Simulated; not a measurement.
Reaction (formal exchange of groups at a B–Si bond): `C=CB(C)[SiH3]` + `[F][GaH2]` → `C=C[B](C)[GaH][F]` + SiH₄

Isolated molecules relaxed with PBE0-D4/def2-TZVP; ΔE leaves out vibrations. CCSD(T)/CBS adds triple-zeta CCSD(T) − MP2 to the extrapolated MP2 energy (def2 sets, frozen cores). This one scheme is used for every species. Functionals use def2-TZVPP. For Ga outer-core shells are correlated without core-valence functions, which leaves a few kJ/mol of doubt a bond. Scalar relativity is left out up to krypton. Each species was taken in one conformer, which may not be the lowest.

| level | ΔE (kJ/mol) | difference from CCSD(T)/CBS |
| --- | --- | --- |
| PBE-D4 | -8.7 | 4.1 |
| ωB97X-V | -6.4 | 6.4 |
| ωB97M-V | -8.7 | 4.1 |
| B2PLYP | -11.4 | 1.4 |
| r2SCAN | -7.5 | 5.3 |
| PBE0 | -6.8 | 6.0 |
| MP2/def2-TZVPP | -11.7 | 1.1 |
| CCSD/def2-TZVPP | -9.8 | 3.0 |
| CCSD(T)/def2-TZVPP | -9.9 | 2.9 |
| SCS-MP2/def2-QZVPP | -12.3 | 0.5 |
| CCSD(T)/CBS | -12.8 | 0 |

Largest T1 diagnostic among the species: 0.014.

In def2-TZVPP, CCSD(T) changes the Hartree–Fock value by −3.5 kJ/mol (the triples alone add −0.1 kJ/mol) and MP2 changes it by −5.3 kJ/mol.

CCSD(T)/CBS has its own doubt, a few kJ/mol and more with outer-core shells, so smaller differences from it don't rank the levels.

Wall times of runs on species here: PBE0-D4/def2-TZVP relaxation (4 runs), 2 to 99 s each. They ran on 2 to 4 threads of AMD EPYC 7R13 or Arm Neoverse V1 (where recorded), plus one NVIDIA H100 GPU for one of the runs. Some shared hosts and GPUs; development build.
